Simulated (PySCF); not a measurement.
**Computed vibrations of [Eu(HCOO)2]+**

[Eu(HCOO)2]+ (singlet in the valence; each metal's 4f electrons, 6 of them, lie in its core potential, out of spins and levels). PySCF 2.14.0, RKS B3LYP, Eu lcecp-1-SVP with ECP52, O def2-SVP, C def2-SVP, H def2-SVP; non-relativistic Hamiltonian with scalar-relativistic core potentials where named; density fitting; no spin-orbit coupling. Central differences of gradients.

```xyz
9

Eu    0.0000    0.0000    0.0000
O     0.7799    0.7799    2.0026
O    -0.7799   -0.7799    2.0026
C     0.0000    0.0000    2.6449
H     0.0000    0.0000    3.7515
O     0.7799   -0.7799   -2.0026
O    -0.7799    0.7799   -2.0026
C     0.0000    0.0000   -2.6449
H     0.0000    0.0000   -3.7515
```

Run from Python with OMP_NUM_THREADS=2. Where DIIS fails, smearing, a level shift and second-order steps follow.
It took 120 s on 2 threads of Arm Neoverse V1, on a shared host.

**Question.** What are the harmonic wavenumbers and infrared intensities?

**Answer.** Modes are labelled in D2d; negative numbers are unstable modes, those under 60 cm⁻¹ near the noise; a finer grid moves soft modes by up to 10 cm⁻¹.
| cm⁻¹ | km/mol | symmetry |
| --- | --- | --- |
| -30 | – | e |
| -30 | – | e |
| 93 | 0.0 | b1 |
| 251 | 31.7 | e |
| 251 | 31.7 | e |
| 323 | 0.0 | a1 |
| 340 | 12.9 | e |
| 340 | 12.9 | e |
| 385 | 159.1 | b2 |
| 813 | 180.2 | b2 |
| 836 | 0.0 | a1 |
| 1075 | 0.0 | e |
| 1075 | 0.0 | e |
| 1317 | 116.0 | e |
| 1317 | 116.0 | e |
| 1384 | 385.4 | b2 |
| 1390 | 0.0 | a1 |
| 1538 | 297.3 | e |
| 1538 | 297.3 | e |
| 3112 | 9.4 | b2 |
| 3112 | 0.0 | a1 |

**Question.** Is this a minimum?

**Answer.** Probably not: 2 unstable, though so soft as to be near the noise; the lowest moves the atoms so:
```
Eu   0.13 -0.02  0.00
O   -0.19  0.06  0.13
O   -0.19  0.06 -0.13
C   -0.31  0.09  0.00
H   -0.53  0.11  0.00
O   -0.18 -0.01 -0.17
O   -0.18 -0.01  0.17
C   -0.29  0.00  0.00
H   -0.52  0.04  0.00
```

An lcecp potential fixes the number of 4f electrons, so in runs with it no electron can move into or out of that shell.
